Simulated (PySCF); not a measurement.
**Computed structure and properties of Er(CH3)3**

System: Er(CH3)3 (singlet in the valence; each metal's 4f electrons, 11 of them, lie in its core potential, out of spins and levels); start: displaced along the imaginary mode (C3). Method: PySCF 2.14.0, RKS PBE, Er lcecp-1-SVP with ECP57, C def2-SVP, H def2-SVP; non-relativistic Hamiltonian with scalar-relativistic core potentials where named; density fitting; no spin-orbit coupling.

Input of the relaxation:

```python
mol = gto.M(atom='''
Er     0.00000     0.00000    -0.02402
C      2.37172    -0.01249     0.08799
H      2.82171     0.37655    -0.87279
H      2.79217     0.65590     0.89327
H      2.82924    -1.02997     0.25000
C     -1.17504     2.06022     0.08799
H     -1.73696     2.25540    -0.87279
H     -1.96411     2.09014     0.89327
H     -0.52264     2.96518     0.25000
C     -1.19668    -2.04772     0.08799
H     -1.08476    -2.63195    -0.87279
H     -0.82806    -2.74604     0.89327
H     -2.30660    -1.93521     0.25000''',
    basis={'Er': 'lcecp-1-SVP', 'C': 'def2-SVP', 'H': 'def2-SVP'},
    ecp={'Er': 'lcecp-1-SVP'},
    charge=0, spin=0)
mf = dft.RKS(mol, xc='PBE')
mf.grids.atom_grid = (50, 194)  # f atoms: unpruned, at least (60, 302)
mf = mf.density_fit()  # fitting sets: Er AutoAux, C def2-universal-JKFIT, H def2-universal-JKFIT
mf.conv_tol = 1e-08; mf.max_cycle = 55
mf.kernel(dm0)  # dm0: converged density of the start geometry
# quasi-Newton relaxation in Cartesian coordinates to a largest gradient under 0.00045 Eh/bohr, steps kept in the point group
```

Run from Python with OMP_NUM_THREADS=2; the lines above give its settings. Where DIIS fails, smearing, a level shift and second-order steps follow.
It took 110 s on 2 threads of Arm Neoverse V1, with other jobs on the host, from the converged density of the start.

Course of the relaxation:

```csv
step,energy above end (eV),largest force component within the symmetry (eV/Å)
0,0.1733,0.348
1,0.1512,0.105
2,0.1443,0.131
3,0.1350,0.146
4,0.1232,0.143
5,0.1105,0.115
6,0.0881,0.314
7,0.0743,0.101
12,0.0107,0.092
13,0.0032,0.075
14,0.0005,0.039
15,0.0001,0.034
16,0.0000,0.021
17,0.0000,0.009
```
(The steps between are left out.)

Relaxed geometry (C3):

```xyz
13

Er    0.0000    0.0000   -0.8750
C     2.1631   -0.0013    0.0243
H     2.9664    0.3303   -0.6763
H     2.2129    0.6877    0.8995
H     2.4573   -1.0103    0.3946
C    -1.0804    1.8740    0.0243
H    -1.7693    2.4038   -0.6763
H    -1.7020    1.5726    0.8995
H    -0.3537    2.6333    0.3946
C    -1.0827   -1.8727    0.0243
H    -1.1971   -2.7341   -0.6763
H    -0.5109   -2.2603    0.8995
H    -2.1036   -1.6230    0.3946
```

| contact | Å |
| --- | --- |
| Er1–C2 (CH3) | 2.343 |
| Er1–C6 (CH3) | 2.343 |
| Er1–C10 (CH3) | 2.343 |

On the finer grid (75, 302):

* HOMO: -4.99 eV
* LUMO: -2.27 eV
* Dipole about the centre of mass: 4.00 D
* Set of Mulliken populations of Er1 outside the core potential: s 2.58, p 6.25, d 1.30, f 0.02
* D3(BJ) dispersion energy (not in the energies): -0.214 eV

| atom | Mulliken (e) | Löwdin (e) | spin (e) |
| --- | --- | --- | --- |
| Er1 | 0.85 | 0.59 | 0.00 |
| C2 | -0.45 | -0.35 | 0.00 |
| H3 | 0.05 | 0.05 | 0.00 |
| H4 | 0.06 | 0.06 | 0.00 |
| H5 | 0.06 | 0.05 | 0.00 |
| C6 | -0.45 | -0.35 | 0.00 |
| H7 | 0.05 | 0.05 | 0.00 |
| H8 | 0.06 | 0.06 | 0.00 |
| H9 | 0.06 | 0.05 | 0.00 |
| C10 | -0.45 | -0.35 | 0.00 |
| H11 | 0.05 | 0.05 | 0.00 |
| H12 | 0.06 | 0.06 | 0.00 |
| H13 | 0.06 | 0.05 | 0.00 |

The 4f levels lie in the core potential and are missing. Their spin isn't counted.

On the grid (50, 194), as all that follows. Harmonic modes: 3 unstable but soft, so probably a saddle point, though modes this soft are near the noise (counted below −25 cm⁻¹); lowest -32 cm⁻¹ (negative: unstable), highest 3023 cm⁻¹, zero-point energy 2.613 eV.

Taking off one CH3 (charge -1, singlet; the rest: singlet) in vacuum, both parts rigid, costs 9.56 eV; the small basis without counterpoise inflates it. Most of it is the attraction of opposite charges; other ways to part are cheaper, and one spin state was tried for the rest.

Rigid scan of CH3 along the line from its metal:

```csv
distance to C2 (Å),energy (eV)
2.04,0.582
2.14,0.225
2.24,0.049
2.34,0.000
2.44,0.039
2.54,0.139
2.74,0.443
3.04,0.994
3.44,1.699
3.94,2.405
```

One start shape was tried, so this needn't be the lowest isomer.

An lcecp potential fixes the number of 4f electrons, so in runs with it no electron can move into or out of that shell.
